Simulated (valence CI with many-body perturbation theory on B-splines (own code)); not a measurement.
Results of a calculation; reference values are marked as such.
**Fr⁶⁵⁺ in three bases**

Level of theory: configuration interaction combined with many-body perturbation theory (CI+MBPT): four valence electrons over a frozen Dirac-Fock core [Ar], a basis of 7 s, 7 p, 8 d, 6 f, 4 g, 1 h functions for each j, with the one-electron correlation potential Σ1, the two-electron term Σ2, the three-electron term Σ3, Breit, model QED; selected CI, second order for the rest, scaled by the run's own slope (own B-spline code, finite nucleus).

The last digits are not significant, and no measured levels were compared; by estimate large intervals hold to a few tenths of a per cent, small ones and those within an open d or f shell to about a per cent. The list stops below the first excitations out of the core. Only levels of the ground parity were solved; by the run's estimate the other parity begins above the list, which can be wrong where configurations are misplaced.

The reference run has the lowest level (3d3/2^4) J=0 and an ionisation energy of 7503.05 eV. Its largest variational space holds 15360 state functions.

Levels are named by their leading jj configuration (3d3/2^4 stands for four electrons in 3d with j = 3/2), which in mixed levels can hold well under half, so a name can repeat and another be missing.

Changed runs:
A. basis 6 s, 6 p, 5 d, 5 f, 1 g
B. basis 5 s, 5 p, 4 d, 4 f

Excitation energies of the reference run in cm⁻¹, and shifts in cm⁻¹:

```json
{"Level": "(3d3/2^3 3d5/2) J=1", "Reference": "1174900", "A": "-246", "B": "-415"}
{"Level": "(3d3/2^3 3d5/2) J=4", "Reference": "1284780", "A": "+34", "B": "+327"}
{"Level": "(3d3/2^3 3d5/2) J=2", "Reference": "1332130", "A": "-24", "B": "+459"}
{"Level": "(3d3/2^3 3d5/2) J=3", "Reference": "1361830", "A": "+4.9", "B": "+530"}
{"Level": "Ionisation energy (eV)", "Reference": "7503.05", "A": "-0.08", "B": "-0.13"}
```

Run times: 3 timed runs behind this took 13 to 21 s of wall time each, on one thread of Arm Neoverse V2. The hosts were shared with other jobs.
